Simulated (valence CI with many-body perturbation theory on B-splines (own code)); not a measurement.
Values are calculated unless marked as measured or tabulated.
# From CI to CI+MBPT in At¹³⁺

Level of theory: relativistic CI+MBPT: four valence electrons over a frozen Dirac-Fock core [Xe] 4f14, radial functions for each j: 9 s, 9 p, 10 d, 8 f, 5 g, 3 h, 1 i, with the one-electron correlation potential Σ1 (screened to all orders), the two-electron term Σ2, the three-electron term Σ3, Breit, model QED; selected single and double excitations, second order for the rest (own B-spline code, finite nucleus).

No measured levels were compared; by estimate terms of the open shell hold to 2 to 4 % of their energy, and close levels can change places. The list stops below the first excitations out of the core. Only levels of the ground parity were solved; by the run's estimate the other parity begins above the list, which can be wrong where configurations are misplaced.

Each rung adds one term. CI alone is the Dirac-Coulomb CI over the frozen core; QED comes last and gives the full result, which names the levels. Energies are above (5d3/2^4) J=0 on the same rung, in cm⁻¹.

Levels are named by their leading jj configuration (3d3/2^4 stands for four electrons in 3d with j = 3/2), which in mixed levels can hold well under half, so a name can repeat and another be missing. Letters in brackets count levels of one name in rising energy.

| Level | CI alone | + Σ1 | + Σ2 | + Σ3 | + Breit | Full |
| --- | --- | --- | --- | --- | --- | --- |
| (5d3/2^3 5d5/2) J=1 | 27797 | 28783 | 28889 | 29115 | 28434 | 28540 |
| (5d3/2^3 5d5/2) J=2 | 42779 | 44054 | 43881 | 44032 | 43154 | 43288 |
| (5d3/2^3 5d5/2) J=4 | 47249 | 48326 | 47373 | 47300 | 46535 | 46644 |
| (5d3/2^3 5d5/2) J=3 | 49521 | 50794 | 50257 | 50264 | 49397 | 49527 |
| (5d3/2^2 5d5/2^2) J=0 [a] | 69599 | 71530 | 72631 | 72567 | 71276 | 71481 |
| (5d3/2^2 5d5/2^2) J=4 [a] | 74394 | 76416 | 75882 | 76014 | 74597 | 74810 |
| (5d3/2^2 5d5/2^2) J=2 [a] | 76072 | 77833 | 77807 | 77821 | 76639 | 76824 |
| (5d3/2^2 5d5/2^2) J=3 [a] | 77837 | 79752 | 79006 | 78926 | 77620 | 77821 |
| (5d3/2^2 5d5/2^2) J=5 | 85106 | 87140 | 85497 | 85464 | 84036 | 84246 |
| (5d3/2^2 5d5/2^2) J=1 | 85979 | 88060 | 88549 | 88536 | 87154 | 87370 |
| (5d3/2^2 5d5/2^2) J=6 | 90438 | 92518 | 90368 | 90378 | 88885 | 89097 |
| (5d3/2^2 5d5/2^2) J=4 [b] | 95488 | 97582 | 96420 | 95990 | 94541 | 94756 |
| (5d3/2^2 5d5/2^2) J=3 [b] | 96080 | 98070 | 96902 | 96593 | 95242 | 95446 |
| (5d3/2^2 5d5/2^2) J=2 [b] | 95799 | 97878 | 97384 | 97175 | 95768 | 95983 |
| (5d3/2 5d5/2^3) J=4 [a] | 111331 | 114011 | 113696 | 113625 | 111827 | 112103 |
| (5d3/2^2 5d5/2^2) J=2 [c] | 110598 | 112778 | 114049 | 113766 | 112343 | 112566 |
| (5d3/2 5d5/2^3) J=3 [a] | 119394 | 122328 | 122872 | 122655 | 120665 | 120977 |
| (5d3/2^2 5d5/2^2) J=4 [c] | 126351 | 128792 | 127756 | 127230 | 125547 | 125805 |
| (5d3/2 5d5/2^3) J=1 [a] | 126058 | 128983 | 129862 | 129399 | 127436 | 127747 |

(1) How does the ionisation energy move along the ladder, and which term matters most?

## Answers

(1) CI alone 261.49, + Σ1 263.44, + Σ2 264.79, + Σ3 264.81, + Breit 264.68, + QED 264.71 eV. The largest step is Σ1, 1.95 eV. NIST lists 263 ± 3 eV (theoretical).

Timing: the run behind this took 3.5 min of wall time on one thread of Arm Neoverse V1. The host was shared with other jobs.
